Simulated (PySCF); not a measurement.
C₄H₁₂OSi₂.
Bonds: Si1–O2, O2–Si3, Si3–C4, C4–C5, C5–C6, C6–C7, Si3–C7. Hydrogens: H8, H9, H10 on Si1; H11 on Si3; H12, H13 on C4; H14, H15 on C5; H16, H17 on C6; H18, H19 on C7.

Computed with PySCF at PBE0/pcSseg-1 and wB97X-D/def2-SVPD, non-relativistic, on one gas-phase PBE0-D3(BJ)/def2-SVP geometry that isn't relaxed in the solvent. The solvent is an IEF-PCM continuum (cavity from Bondi-type radii × 1.2). The model holds no explicit solvent molecules, cavitation or dispersion.

Gas phase at PBE0/pcSseg-1: HOMO -7.79 eV, LUMO 0.39 eV, dipole 0.66 D.

Q: What does the continuum do to the energy, the frontier levels and the dipole at PBE0/pcSseg-1 in chloroform?

A: 
```
   solvent      ε  E(solvent) − E(gas) (kcal/mol)  polarisation term (kcal/mol)  distortion of the solute (kcal/mol)  HOMO (eV)  LUMO (eV)  dipole (D)
chloroform  4.711                           -0.89                         -0.93                                 0.04      -7.70       0.44        0.79
```

Polarisation term: ½ Σ q·V over the induced surface charges. Distortion: the rise of the solute's own energy as its density leaves the gas-phase optimum.

Q: Which IAO charges (PBE0/pcSseg-1) respond most in chloroform (means over atoms taken as equivalent)?

A: 
```
  atoms                  environment  gas (e)  solvent (e)  change
     O2              siloxane oxygen   -0.864       -0.868  -0.004
    H11                Si–H hydrogen   -0.155       -0.158  -0.003
H12/H19           methylene hydrogen   +0.145       +0.148  +0.003
    Si1         oxygen-bound silicon   +0.852       +0.854  +0.002
H15/H16           methylene hydrogen   +0.129       +0.131  +0.002
  C5/C6              ring CH2 carbon   -0.246       -0.247  -0.001
  C4/C7  sp3 carbon bound to silicon   -0.568       -0.569  -0.001
H14/H17           methylene hydrogen   +0.131       +0.132  +0.001
```

Q: How do the nuclear quadrupole coupling constants eQVzz/h respond in chloroform?

A: 
```csv
nucleus,Q (barn),gas (MHz),solvent (MHz),η gas,η solvent
17O at O2,-0.0256,-6.79,-6.75,0.19,0.19
```

Gas phase at wB97X-D/def2-SVPD: HOMO -9.61 eV, LUMO 1.84 eV, dipole 0.80 D.

Q: What does the continuum do to the energy, the frontier levels and the dipole at wB97X-D/def2-SVPD in chloroform?

A: 
| solvent | ε | E(solvent) − E(gas) (kcal/mol) | polarisation term (kcal/mol) | distortion of the solute (kcal/mol) | HOMO (eV) | LUMO (eV) | dipole (D) |
| --- | --- | --- | --- | --- | --- | --- | --- |
| chloroform | 4.711 | -0.83 | -0.88 | 0.05 | -9.52 | 1.88 | 0.95 |

Q: How does the static polarisability (wB97X-D/def2-SVPD, frozen core, with the continuum's full static response) change?

A: 
| medium | isotropic (au) | principal values (au) | ⟨r²⟩ of the electrons (bohr²) |
| --- | --- | --- | --- |
| gas | 99.4 | 89.9, 94.8, 113.4 | 1477.1 |
| chloroform | 122.3 | 113.9, 118.9, 134.1 | 1476.9 |

The isotropic value in chloroform is 1.23 times the gas-phase one; no cavity-field correction is applied. ⟨r²⟩ is taken about the centre of nuclear charge.

Hardware: an Arm Neoverse N1 with one thread, no GPU, shared host with 64 logical CPUs at a one-minute load of 30. Cost: 46 s of wall time, 1.1 GiB resident at most. This is the whole shielding run at PBE0/pcSseg-1 in chloroform, SCF included.

Note: wB97X-D ran without an empirical dispersion term, which enters the total energy and its gradient alone.
